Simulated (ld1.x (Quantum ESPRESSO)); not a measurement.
## Building the PAW potential for Np (Z = 93) (revPBE, fully relativistic).

Input for ld1.x (Quantum ESPRESSO) 7.5:

```
&input
   title='Np', zed=93., rel=2, dft='REVPBE', iswitch=3,
   config='[Rn] 5f4 6d1 7s2 7p0', rel_dist='average',
   nld=7, rlderiv=3.35, eminld=-6.0, emaxld=5.0, deld=0.02
 /
 &inputp
   pseudotype=3, lpaw=.true., tm=.true., lloc=-1, rcloc=1.95,
   nlcc=.false.,
   which_augfun='BESSEL', rmatch_augfun=1.25,
   file_pseudopw='Np.UPF', file_wfcaegen='ae.wfc', file_wfcncgen='nc.wfc', file_beta='beta', file_chi='chi', file_wfcusgen='us.wfc'
 /
8
6S  1  0   2.00   0.00  2.70  2.85  0.0
7S  2  0   2.00   0.00  2.70  2.85  0.0
6P  2  1   6.00   0.00  2.30  2.55  0.0
7P  3  1   0.00   0.00  2.30  2.55  0.0
6D  3  2   1.00   0.00  2.60  3.10  0.0
6D  3  2   0.00   0.90  2.60  3.10  0.0
5F  4  3   4.00   0.00  1.55  1.75  0.0
5F  4  3   0.00   0.20  1.55  1.75  0.0
 &test
   configts(1)='5f4 6s2 6p6 6d1 7s2 7p0'
 /
```

Command:

```bash
ld1.x < Np.in > Np.out
```

Resulting log (shortened: banner, matrices, multipoles, cross overlaps and the repeated all-electron block are left out):

```
Program LD1 v.7.5
 classical turning point too close to mesh           7           0          -1
 classical turning point too close to mesh           7           1           1
 classical turning point too close to mesh           7           1          -2
     --------------------------- All-electron run ----------------------------

     Np
     dirac relativistic calculation

     atomic number is 93.00
     dft =REVPBE   lsd =0 sic =0 latt =0  beta=0.20 tr2=1.0E-14
     Exchange-correlation= REVPBE
                           (   1   4   4   4   0   0   0)
     mesh =1293 r(mesh) = 101.23054 a.u. xmin = -7.00 dx = 0.01250
     1 Ry =  13.60569312 eV, c = 137.03599908

     n l j   nl                  e(Ry)          e(Ha)          e(eV)
     Spin orbit split results
     1 0 0.5 1S 1( 2.00)     -8742.0483     -4371.0241   -118941.6263
     2 0 0.5 2S 1( 2.00)     -1639.3474      -819.6737    -22304.4571
     2 1 0.5 2P 1( 2.00)     -1580.7246      -790.3623    -21506.8537
     2 1 1.5 2P 1( 4.00)     -1283.6453      -641.8227    -17464.8841
     3 0 0.5 3S 1( 2.00)      -415.3255      -207.6628     -5650.7917
     3 1 0.5 3P 1( 2.00)      -388.8021      -194.4010     -5289.9215
     3 1 1.5 3P 1( 4.00)      -320.1486      -160.0743     -4355.8436
     4 0 0.5 4S 1( 2.00)      -106.5783       -53.2892     -1450.0720
     4 1 0.5 4P 1( 2.00)       -94.6116       -47.3058     -1287.2558
     4 1 1.5 4P 1( 4.00)       -76.6158       -38.3079     -1042.4117
     3 2 1.5 3D 1( 4.00)      -278.5717      -139.2858     -3790.1610
     3 2 2.5 3D 1( 6.00)      -264.7369      -132.3685     -3601.9292
     5 0 0.5 5S 1( 2.00)       -23.8411       -11.9206      -324.3748
     5 1 0.5 5P 1( 2.00)       -19.1667        -9.5834      -260.7768
     5 1 1.5 5P 1( 4.00)       -14.8549        -7.4275      -202.1116
     4 2 1.5 4D 1( 4.00)       -57.6858       -28.8429      -784.8556
     4 2 2.5 4D 1( 6.00)       -54.3895       -27.1948      -740.0074
     6 0 0.5 6S 1( 2.00)        -3.6495        -1.8248       -49.6545
     5 2 1.5 5D 1( 4.00)        -8.0349        -4.0175      -109.3206
     5 2 2.5 5D 1( 6.00)        -7.3934        -3.6967      -100.5926
     4 3 2.5 4F 1( 6.00)       -29.5028       -14.7514      -401.4063
     4 3 3.5 4F 1( 8.00)       -28.6357       -14.3179      -389.6091
     6 1 0.5 6P 1( 2.00)        -2.2929        -1.1465       -31.1970
     6 1 1.5 6P 1( 4.00)        -1.5889        -0.7945       -21.6188
     5 3 2.5 5F 1( 1.71)        -0.3429        -0.1715        -4.6658
     5 3 3.5 5F 1( 2.29)        -0.2721        -0.1361        -3.7023
     6 2 1.5 6D 1( 0.40)        -0.1870        -0.0935        -2.5437
     6 2 2.5 6D 1( 0.60)        -0.1491        -0.0745        -2.0279
     7 0 0.5 7S 1( 2.00)        -0.3130        -0.1565        -4.2591
     7 1 0.5 7P 1( 0.00)        -0.1148        -0.0574        -1.5619
     7 1 1.5 7P 1( 0.00)        -0.0732        -0.0366        -0.9956
     Averaged results
     1 0     1S 1( 2.00)     -8742.0483     -4371.0241   -118941.6263
     2 0     2S 1( 2.00)     -1639.3474      -819.6737    -22304.4571
     2 1     2P 1( 6.00)     -1382.6717      -691.3359    -18812.2073
     3 0     3S 1( 2.00)      -415.3255      -207.6628     -5650.7917
     3 1     3P 1( 6.00)      -343.0331      -171.5165     -4667.2029
     4 0     4S 1( 2.00)      -106.5783       -53.2892     -1450.0720
     4 1     4P 1( 6.00)       -82.6144       -41.3072     -1124.0264
     3 2     3D 1(10.00)      -270.2708      -135.1354     -3677.2220
     5 0     5S 1( 2.00)       -23.8411       -11.9206      -324.3748
     5 1     5P 1( 6.00)       -16.2922        -8.1461      -221.6667
     4 2     4D 1(10.00)       -55.7081       -27.8540      -757.9467
     6 0     6S 1( 2.00)        -3.6495        -1.8248       -49.6545
     5 2     5D 1(10.00)        -7.6500        -3.8250      -104.0838
     4 3     4F 1(14.00)       -29.0073       -14.5037      -394.6650
     6 1     6P 1( 6.00)        -1.8236        -0.9118       -24.8115
     5 3     5F 1( 4.00)        -0.3025        -0.1512        -4.1152
     6 2     6D 1( 1.00)        -0.1642        -0.0821        -2.2342
     7 0     7S 1( 2.00)        -0.3130        -0.1565        -4.2591
     7 1     7P 1( 0.00)        -0.0870        -0.0435        -1.1844

     final scf error:  1.2E-15 reached in  29 iterations

     Etot =  -57759.928976 Ry,  -28879.964488 Ha, -785863.868447 eV

     Ekin =   71331.262755 Ry,   35665.631377 Ha,  970511.271117 eV
     Encl = -149609.603300 Ry,  -74804.801650 Ha,-2035542.350747 eV
     Eh   =   21496.271342 Ry,   10748.135671 Ha,  292471.671164 eV
     Exc  =    -977.859772 Ry,    -488.929886 Ha,  -13304.459980 eV

     normalization and overlap integrals

     s(1S/1S) =  1.000000  <r> =   0.0134  <r2> =    0.0003  r(max) =   0.0080
     s(2S/2S) =  1.000000  <r> =   0.0555  <r2> =    0.0037  r(max) =   0.0476
     s(2P/2P) =  1.000000  <r> =   0.0449  <r2> =    0.0026  r(max) =   0.0344
     s(2P/2P) =  1.000000  <r> =   0.0553  <r2> =    0.0037  r(max) =   0.0431
     s(3S/3S) =  1.000000  <r> =   0.1447  <r2> =    0.0241  r(max) =   0.1343
     s(3P/3P) =  1.000000  <r> =   0.1359  <r2> =    0.0217  r(max) =   0.1246
     s(3P/3P) =  1.000000  <r> =   0.1546  <r2> =    0.0278  r(max) =   0.1430
     s(4S/4S) =  1.000000  <r> =   0.3143  <r2> =    0.1117  r(max) =   0.2989
     s(4P/4P) =  1.000000  <r> =   0.3126  <r2> =    0.1113  r(max) =   0.2952
     s(4P/4P) =  1.000000  <r> =   0.3493  <r2> =    0.1386  r(max) =   0.3304
     s(3D/3D) =  1.000000  <r> =   0.1332  <r2> =    0.0208  r(max) =   0.1100
     s(3D/3D) =  1.000000  <r> =   0.1387  <r2> =    0.0224  r(max) =   0.1142
     s(5S/5S) =  1.000000  <r> =   0.6534  <r2> =    0.4773  r(max) =   0.6249
     s(5P/5P) =  1.000000  <r> =   0.6791  <r2> =    0.5179  r(max) =   0.6408
     s(5P/5P) =  1.000000  <r> =   0.7581  <r2> =    0.6450  r(max) =   0.7081
     s(4D/4D) =  1.000000  <r> =   0.3456  <r2> =    0.1377  r(max) =   0.3182
     s(4D/4D) =  1.000000  <r> =   0.3566  <r2> =    0.1463  r(max) =   0.3262
     s(6S/6S) =  1.000000  <r> =   1.4393  <r2> =    2.3144  r(max) =   1.3230
     s(5D/5D) =  1.000000  <r> =   0.8465  <r2> =    0.8138  r(max) =   0.7633
     s(5D/5D) =  1.000000  <r> =   0.8744  <r2> =    0.8684  r(max) =   0.7925
     s(4F/4F) =  1.000000  <r> =   0.3448  <r2> =    0.1392  r(max) =   0.2773
     s(4F/4F) =  1.000000  <r> =   0.3502  <r2> =    0.1434  r(max) =   0.2843
     s(6P/6P) =  1.000000  <r> =   1.6097  <r2> =    2.9140  r(max) =   1.4440
     s(6P/6P) =  1.000000  <r> =   1.8534  <r2> =    3.8738  r(max) =   1.6362
     s(5F/5F) =  1.000000  <r> =   1.3916  <r2> =    2.4282  r(max) =   1.0049
     s(5F/5F) =  1.000000  <r> =   1.4417  <r2> =    2.6328  r(max) =   1.0304
     s(6D/6D) =  1.000000  <r> =   3.1207  <r2> =   11.7523  r(max) =   2.2931
     s(6D/6D) =  1.000000  <r> =   3.3670  <r2> =   13.7806  r(max) =   2.4107
     s(7S/7S) =  1.000000  <r> =   4.0090  <r2> =   18.2066  r(max) =   3.4209
     s(7P/7P) =  1.000000  <r> =   5.4246  <r2> =   34.0250  r(max) =   4.3925
     s(7P/7P) =  1.000000  <r> =   6.5048  <r2> =   48.9877  r(max) =   5.1676

     ------------------------ End of All-electron run ------------------------

     --------------------- Generating PAW atomic setup --------------------

      Generating local potential from pseudized AE potential:
      Matching radius rcloc =   1.9500

      Local pseudo, rcloc= 1.949 Estimated cut-off energy=     6.64 Ry

      Computing core charge for PAW:

       r > 1.08 : true rho core
       r < 1.08 : rho core = a sin(br)/r    a=  24.37  b=   2.46

      Integrated core pseudo-charge :  14.03

     Fully relativistic calculation: |psi|^2

     Wfc 6S LC norm =  0.99969344 SC norm =  0.00030656 missing  0.00000001
     Speed at rcutus      0.259 a.u.,  v/c =  0.001891,  (v/c)^2 = -0.00000357

     Wfc 7S LC norm =  0.99996327 SC norm =  0.00003499 missing  0.00000174
     Speed at rcutus      0.467 a.u.,  v/c =  0.003405,  (v/c)^2 =  0.00001159

     Wfc 6P LC norm =  0.99975612 SC norm =  0.00024386 missing  0.00000002
     Speed at rcutus      0.344 a.u.,  v/c =  0.002511,  (v/c)^2 = -0.00000630

     Wfc 6P LC norm =  0.99981584 SC norm =  0.00018393 missing  0.00000023
     Speed at rcutus      0.201 a.u.,  v/c =  0.001467,  (v/c)^2 = -0.00000215

     Wfc 7P LC norm =  0.99998129 SC norm =  0.00001847 missing  0.00000024
     Speed at rcutus      0.266 a.u.,  v/c =  0.001939,  (v/c)^2 =  0.00000376

     Wfc 7P LC norm =  0.99998715 SC norm =  0.00001102 missing  0.00000183
     Speed at rcutus      0.106 a.u.,  v/c =  0.000776,  (v/c)^2 =  0.00000060

     Wfc 6D LC norm =  0.99993457 SC norm =  0.00006540 missing  0.00000003
     Speed at rcutus      0.440 a.u.,  v/c =  0.003209,  (v/c)^2 =  0.00001030

     Wfc 6D LC norm =  0.99994384 SC norm =  0.00005281 missing  0.00000335
     Speed at rcutus      0.453 a.u.,  v/c =  0.003306,  (v/c)^2 =  0.00001093

     Wfc 5F LC norm =  0.99967319 SC norm =  0.00032680 missing  0.00000000
     Speed at rcutus      1.126 a.u.,  v/c =  0.008219,  (v/c)^2 =  0.00006756

     Wfc 5F LC norm =  0.99969003 SC norm =  0.00030961 missing  0.00000036
     Speed at rcutus      1.158 a.u.,  v/c =  0.008450,  (v/c)^2 =  0.00007140
      Wfc-us  6S rcutus= 2.836  Estimated cut-off energy=     7.32 Ry
      Wfc-us  7S rcutus= 2.836  Estimated cut-off energy=    14.83 Ry
      Wfc-us  6P rcutus= 2.566  Estimated cut-off energy=    13.15 Ry
      Wfc-us  6P rcutus= 2.566  Estimated cut-off energy=    12.75 Ry
      Wfc-us  7P rcutus= 2.566  Estimated cut-off energy=    24.23 Ry
      Wfc-us  7P rcutus= 2.566  Estimated cut-off energy=    22.11 Ry
      Wfc-us  6D rcutus= 3.134  Estimated cut-off energy=    11.64 Ry
      Wfc-us  6D rcutus= 3.134  Estimated cut-off energy=    11.56 Ry
      Wfc-us  6D rcutus= 3.134  Estimated cut-off energy=    19.19 Ry
      Wfc-us  6D rcutus= 3.134  Estimated cut-off energy=    18.14 Ry
      Wfc-us  5F rcutus= 1.764  Estimated cut-off energy=    50.97 Ry
      Wfc-us  5F rcutus= 1.764  Estimated cut-off energy=    50.85 Ry
      Wfc-us  5F rcutus= 1.764  Estimated cut-off energy=    55.19 Ry
      Wfc-us  5F rcutus= 1.764  Estimated cut-off energy=    54.07 Ry

     Required augmentation: BESSEL   radius:    1.250000
     Suggested rho cutoff for augmentation:  97.62 Ry

     Estimated PAW energy =-1078.184635 Ryd

     ------------------- End of pseudopotential generation -------------------

 classical turning point too close to mesh           7           0          -1
 classical turning point too close to mesh           7           1           1
 classical turning point too close to mesh           7           1          -2
     Computing logarithmic derivative in   3.35741
     Computing logarithmic derivative in   3.35741
     Computing the partial wave expansion
     R is outside the sphere for l=    0 j= 0.50
     R is outside the sphere for l=    0 j= 0.50
     R is outside the sphere for l=    1 j= 0.50
     R is outside the sphere for l=    1 j= 0.50
     R is outside the sphere for l=    1 j= 1.50
     R is outside the sphere for l=    1 j= 1.50
     R is outside the sphere for l=    2 j= 1.50
     R is outside the sphere for l=    2 j= 1.50
     R is outside the sphere for l=    2 j= 2.50
     R is outside the sphere for l=    2 j= 2.50
     R is outside the sphere for l=    3 j= 2.50
     R is outside the sphere for l=    3 j= 2.50
     R is outside the sphere for l=    3 j= 3.50
     R is outside the sphere for l=    3 j= 3.50

     ---------------------- Testing the pseudopotential ----------------------

     Np
     dirac relativistic calculation

     atomic number is 93.00   valence charge is 15.00
     dft = SLA  PW   REVX PBC   lsd =0 sic =0 latt =0  beta=0.20 tr2=1.0E-14
     mesh =1293 r(mesh) = 101.23054 xmin = -7.00 dx = 0.01250

     n l  j  nl             e AE (Ry)       e PS (Ry)    De AE-PS (Ry)
     4 3 2.5 5F   1( 1.71)       -0.34293       -0.34293       -0.00000
     4 3 3.5 5F   1( 2.29)       -0.27211       -0.27212        0.00001
     1 0 0.5 6S   1( 2.00)       -3.64954       -3.64954        0.00000
     2 1 0.5 6P   1( 2.00)       -2.29294       -2.29294        0.00000
     2 1 1.5 6P   1( 4.00)       -1.58895       -1.58895        0.00000
     3 2 1.5 6D   1( 0.40)       -0.18696       -0.18696        0.00000
     3 2 2.5 6D   1( 0.60)       -0.14905       -0.14905        0.00000
     2 0 0.5 7S   1( 2.00)       -0.31304       -0.31304       -0.00000
     3 1 0.5 7P   1( 0.00)       -0.11480       -0.11479       -0.00000
     3 1 1.5 7P   1( 0.00)       -0.07318       -0.07318       -0.00000

     eps = 3.9E-15  iter = 10

     Etot =  -57759.928976 Ry,  -28879.964488 Ha, -785863.868447 eV
     Etotps = -1078.184634 Ry,    -539.092317 Ha,  -14669.449263 eV

     Ekin =     261.067970 Ry,     130.533985 Ha,    3552.010679 eV
     Encl =    -466.772627 Ry,    -233.386314 Ha,   -6350.765122 eV
     Ehrt =     105.379814 Ry,      52.689907 Ha,    1433.765411 eV
     Ecxc =    -977.859791 Ry,    -488.929895 Ha,  -13304.460231 eV

     ---------------------- End of pseudopotential test ----------------------
```

Generation and configuration tests took about 4.6 s on one core of a shared server CPU.

Transferability test of the new file with ld1.x, input:

```
&input
   title='Np', zed=93., rel=2, dft='REVPBE', iswitch=2,
   config='[Rn] 5f4 6d1 7s2 7p0', rel_dist='average'
 /
 &test
   file_pseudo='Np.UPF', nconf=8,
   configts(1)='5f4 6s2 6p6 6d1 7s2 7p0',
   configts(2)='5f4 6s2 6p6 6d1 7s1 7p0',
   configts(3)='5f4 6s2 6p6 6d1 7s0 7p0',
   configts(4)='5f4 6s2 6p6 6d0 7s0 7p0',
   configts(5)='5f3 6s2 6p6 6d0 7s0 7p0',
   configts(6)='5f4 6s2 6p6 6d0 7s2 7p1',
   configts(7)='5f3 6s2 6p6 6d2 7s2 7p0',
   configts(8)='5f4 6s2 6p6 6d1 7s1.5 7p0'
 /
```

```bash
ld1.x < Np.test.in > Np.test.out
```

Pseudopotential blocks of its output, shortened (energy terms left out):

```
     ---------------------- Testing the pseudopotential ----------------------

     n l  j  nl             e AE (Ry)       e PS (Ry)    De AE-PS (Ry)
     4 3 2.5 5F   1( 1.71)       -0.34293       -0.34293       -0.00000
     4 3 3.5 5F   1( 2.29)       -0.27211       -0.27212        0.00000
     1 0 0.5 6S   1( 2.00)       -3.64954       -3.64954        0.00000
     2 1 0.5 6P   1( 2.00)       -2.29294       -2.29294        0.00000
     2 1 1.5 6P   1( 4.00)       -1.58895       -1.58895        0.00000
     3 2 1.5 6D   1( 0.40)       -0.18696       -0.18696        0.00000
     3 2 2.5 6D   1( 0.60)       -0.14905       -0.14905        0.00000
     2 0 0.5 7S   1( 2.00)       -0.31304       -0.31304       -0.00000
     3 1 0.5 7P   1( 0.00)       -0.11480       -0.11479       -0.00000
     3 1 1.5 7P   1( 0.00)       -0.07318       -0.07318       -0.00000

     eps = 3.8E-15  iter = 10

     Etot =  -57759.928975 Ry,  -28879.964488 Ha, -785863.868446 eV
     Etotps = -1078.184634 Ry,    -539.092317 Ha,  -14669.449264 eV

     ---------------------- End of pseudopotential test ----------------------

          ---------------------- Testing the pseudopotential ----------------------

     n l  j  nl             e AE (Ry)       e PS (Ry)    De AE-PS (Ry)
     4 3 2.5 5F   1( 1.71)       -0.79193       -0.79323        0.00130
     4 3 3.5 5F   1( 2.29)       -0.72067       -0.72190        0.00123
     1 0 0.5 6S   1( 2.00)       -4.10087       -4.10156        0.00069
     2 1 0.5 6P   1( 2.00)       -2.74475       -2.74500        0.00025
     2 1 1.5 6P   1( 4.00)       -2.03998       -2.03961       -0.00037
     3 2 1.5 6D   1( 0.40)       -0.60226       -0.60213       -0.00013
     3 2 2.5 6D   1( 0.60)       -0.55658       -0.55647       -0.00011
     2 0 0.5 7S   1( 1.00)       -0.68628       -0.68568       -0.00060
     3 1 0.5 7P   1( 0.00)       -0.44360       -0.44322       -0.00039
     3 1 1.5 7P   1( 0.00)       -0.37460       -0.37449       -0.00011

     eps = 1.3E-15  iter = 15

     Etot =  -57759.433065 Ry,  -28879.716533 Ha, -785857.121242 eV
     Etotps = -1077.688902 Ry,    -538.844451 Ha,  -14662.704486 eV
     dEtot_ae =       0.495910 Ry
     dEtot_ps =       0.495732 Ry,   Delta E=       0.000178 Ry

     ---------------------- End of pseudopotential test ----------------------

          ---------------------- Testing the pseudopotential ----------------------

     n l  j  nl             e AE (Ry)       e PS (Ry)    De AE-PS (Ry)
     4 3 2.5 5F   1( 1.71)       -1.31045       -1.31374        0.00330
     4 3 3.5 5F   1( 2.29)       -1.23845       -1.24161        0.00316
     1 0 0.5 6S   1( 2.00)       -4.62343       -4.62486        0.00143
     2 1 0.5 6P   1( 2.00)       -3.26613       -3.26703        0.00089
     2 1 1.5 6P   1( 4.00)       -2.55715       -2.55726        0.00011
     3 2 1.5 6D   1( 0.40)       -1.07511       -1.07491       -0.00019
     3 2 2.5 6D   1( 0.60)       -1.02198       -1.02190       -0.00008
     2 0 0.5 7S   1( 0.00)       -1.10389       -1.10539        0.00149
     3 1 0.5 7P   1( 0.00)       -0.82176       -0.82120       -0.00056
     3 1 1.5 7P   1( 0.00)       -0.72705       -0.72687       -0.00017

     eps = 2.2E-15  iter = 10

     Etot =  -57758.542317 Ry,  -28879.271158 Ha, -785845.001994 eV
     Etotps = -1076.798683 Ry,    -538.399341 Ha,  -14650.592430 eV
     dEtot_ae =       1.386659 Ry
     dEtot_ps =       1.385952 Ry,   Delta E=       0.000707 Ry

     ---------------------- End of pseudopotential test ----------------------

          ---------------------- Testing the pseudopotential ----------------------

     n l  j  nl             e AE (Ry)       e PS (Ry)    De AE-PS (Ry)
     4 3 2.5 5F   1( 1.71)       -2.01151       -2.01497        0.00346
     4 3 3.5 5F   1( 2.29)       -1.93779       -1.94112        0.00334
     1 0 0.5 6S   1( 2.00)       -5.33272       -5.33443        0.00171
     2 1 0.5 6P   1( 2.00)       -3.96590       -3.96711        0.00121
     2 1 1.5 6P   1( 4.00)       -3.23976       -3.24025        0.00049
     3 2 1.5 6D   1( 0.00)       -1.68421       -1.68434        0.00013
     3 2 2.5 6D   1( 0.00)       -1.62069       -1.62088        0.00019
     2 0 0.5 7S   1( 0.00)       -1.62651       -1.63156        0.00505  !
     3 1 0.5 7P   1( 0.00)       -1.29178       -1.29155       -0.00024
     3 1 1.5 7P   1( 0.00)       -1.15933       -1.15910       -0.00023

     eps = 9.0E-15  iter = 10

     Etot =  -57757.202823 Ry,  -28878.601411 Ha, -785826.777252 eV
     Etotps = -1075.459195 Ry,    -537.729597 Ha,  -14632.367772 eV
     dEtot_ae =       2.726153 Ry
     dEtot_ps =       2.725439 Ry,   Delta E=       0.000713 Ry

     ---------------------- End of pseudopotential test ----------------------
```

The test run then stopped with an error in new_paw_hamiltonian: “negative rho”.
